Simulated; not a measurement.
Values are calculated unless marked as measured or tabulated.
U3+, configuration [Rn] 5f2 6d1 (not the ground configuration).

Code: a radial shooting solver on a logarithmic mesh with Libxc functionals. Model: Dirac Kohn-Sham, PBEsol, spin-unpolarised, spherical densities, finite nucleus; open shells fill j = l - 1/2 first; Fermi nuclear charge, rms radius 5.6995 fm.

Energy parts (eV):
total: -763475.92
kinetic: 933556.18
electron-nucleus: -1966724.19
Hartree: 282497.58
exchange-correlation: -12805.49

Orbitals (lengths in bohr, moments of r in powers of bohr):
1s1/2: occ. 2; eigenvalue (eV) -115643.1; <r> 0.01366
2s1/2: occ. 2; eigenvalue (eV) -21622.24; <r> 0.05657
2p1/2: occ. 2; eigenvalue (eV) -20874.01; <r> 0.04577
2p3/2: occ. 4; eigenvalue (eV) -17049.24; <r> 0.05600
3s1/2: occ. 2; eigenvalue (eV) -5478.655; <r> 0.1473
3p1/2: occ. 2; eigenvalue (eV) -5133.290; <r> 0.1383
3p3/2: occ. 4; eigenvalue (eV) -4252.185; <r> 0.1567
3d3/2: occ. 4; eigenvalue (eV) -3696.420; <r> 0.1351
3d5/2: occ. 6; eigenvalue (eV) -3517.537; <r> 0.1405
4s1/2: occ. 2; eigenvalue (eV) -1415.779; <r> 0.3202
4p1/2: occ. 2; eigenvalue (eV) -1259.260; <r> 0.3184
4p3/2: occ. 4; eigenvalue (eV) -1029.445; <r> 0.3549
4d3/2: occ. 4; eigenvalue (eV) -777.7769; <r> 0.3517
4d5/2: occ. 6; eigenvalue (eV) -735.4880; <r> 0.3627
4f5/2: occ. 6; eigenvalue (eV) -404.7309; <r> 0.3520
4f7/2: occ. 8; eigenvalue (eV) -393.7128; <r> 0.3575
5s1/2: occ. 2; eigenvalue (eV) -335.6669; <r> 0.6677
5p1/2: occ. 2; eigenvalue (eV) -274.7013; <r> 0.6943
5p3/2: occ. 4; eigenvalue (eV) -220.1490; <r> 0.7731
5d3/2: occ. 4; eigenvalue (eV) -130.3324; <r> 0.8654
5d5/2: occ. 6; eigenvalue (eV) -122.2023; <r> 0.8932
6s1/2: occ. 2; eigenvalue (eV) -73.0678; <r> 1.454
6p1/2: occ. 2; eigenvalue (eV) -54.9582; <r> 1.609
6p3/2: occ. 4; eigenvalue (eV) -45.3568; <r> 1.815
5f5/2: occ. 2; eigenvalue (eV) -29.3663; <r> 1.345
5f7/2: occ. 0; eigenvalue (eV) -28.4209; <r> 1.374
6d3/2: occ. 1; eigenvalue (eV) -24.0451; <r> 2.426
6d5/2: occ. 0; eigenvalue (eV) -23.1361; <r> 2.507

The highest occupied level is 6d3/2 at -24.045 eV. The configuration is held as typed, so some empty levels lie below it. The density falls to 0.001 e/bohr^3 at r = 3.79 bohr.

Timing: the calculation behind this took 0.27 s (wall time) on one thread (processor not recorded).
